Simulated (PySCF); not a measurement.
HNaO, charge +1, quartet, at a GFN2-xTB geometry of the parent state (such geometries of metal compounds can be far from the true shape) (a state made from the parent by changing its charge; the spin is typed, not shown lowest).

The PySCF input:
```python
from pyscf import gto, scf, dft

mol = gto.M(
    atom='''
Na   -0.607087   -0.345670   -0.499162
O     0.685963    0.344731    0.564711
H     1.190254    1.044526    0.973099
''',
    basis='6-311g**',
    charge=1,
    spin=3,
    verbose=4,
)

mf = dft.ROKS(mol)
mf.xc = 'b3lyp'
mf.kernel()
mf.analyze()
```

Task: What number of basis functions does B3LYP/6-311G** (PySCF) give?

Result: 50

Task: Predict the total energy from B3LYP/6-311G**.

Result: -237.5025 Eh

These values belong to the state on which the SCF converged, which isn't shown to be the lowest.
